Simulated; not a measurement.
Basis-set extrapolation for `C=N[SiH](N)[SiH3]` (PBE0-D4/def2-TZVP geometry, frozen core, the Gaussian-basis code of the program). Multiplicity 1, RHF reference.

```csv
,def2-TZVPP,def2-QZVPP
HF,-729.397853,-729.423338
MP2 correlation,-0.822100,-0.880474
CCSD(T) correlation,-0.913729,not run
```

Energies in hartree. Use E(X) = E(∞) + A·exp(−7.88·√X) for Hartree–Fock and E(X) = E(∞) + B·X^(−2.97) for correlation, with X = 3 and 4, and add CCSD(T) minus MP2 of the smaller set to the MP2 limit.

**Question.** What is the CCSD(T) energy at the basis-set limit?

**Answer.** HF limit: -729.423338 + (-0.025485) × 0.13774 = -729.42685. MP2 limit: -0.880474 + (-0.058374) × 0.74074 = -0.92371. Higher-order term: -0.913729 − (-0.822100) = -0.09163. Total: -730.44219 hartree, 3.55 eV below CCSD(T)/def2-TZVPP.

Wall-clock times of runs on this molecule (13 atoms): PBE0-D4/def2-TZVPP single point, 4.2 s; CCSD(T)/def2-TZVPP single point, 4.3 min. They ran on 4 threads of Arm Neoverse V1. The hosts were shared, so the times are rough. The program was a development build.
